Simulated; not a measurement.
The input (input.yaml):

```yaml
crystal:
  periodic: [false, false, false]
  atoms:
    - { symbol: B, position_ang: [0.0, 0.0, 0.0] }
    - { symbol: "N", position_ang: [0.0, 0.0, 1.9] }
    - { symbol: H, position_ang: [-0.877, -0.2713, 2.43] }
    - { symbol: H, position_ang: [0.877, 0.2713, 2.43] }
    - { symbol: "N", position_ang: [1.3423, 0.0, -0.775] }
    - { symbol: H, position_ang: [1.8089, -0.9179, -1.0268] }
    - { symbol: H, position_ang: [1.7937, 0.9179, -1.0532] }
    - { symbol: Cl, position_ang: [-1.6108, 0.0, -0.93] }
    - { symbol: O, position_ang: [-0.4975, 1.5446, 0.5392] }
    - { symbol: H, position_ang: [-1.4276, 1.738, 0.1962] }
    - { symbol: H, position_ang: [-0.3332, 1.0344, 1.5734] }
basis:
  gaussian: { orbitals: "6-31G*" }
hamiltonian:
  xc: hf
relax:
  f_tol: 0.15
  max_steps: 25
  restrain:
    - { distance: [0, 8], at: 2.61, k: 30.0 }
    - { distance: [10, 1], at: 2.26, k: 30.0 }
    - { distance: [0, 1], at: 1.55, k: 30.0 }
    - { distance: [10, 8], at: 1.01, k: 30.0 }
```

Command:

```bash
$ dft run input.yaml --threads 1 --pin off --max-ram 2048MiB --backend cpu --events-out ev --progress --plain --runs-dir out
```

Hardware: 1 thread of Arm Neoverse V1 (shared host).

Q: Roughly how long does this run take, and how much memory?

A: 54 s, with a peak of 0.17 GiB, for 18 ionic steps.
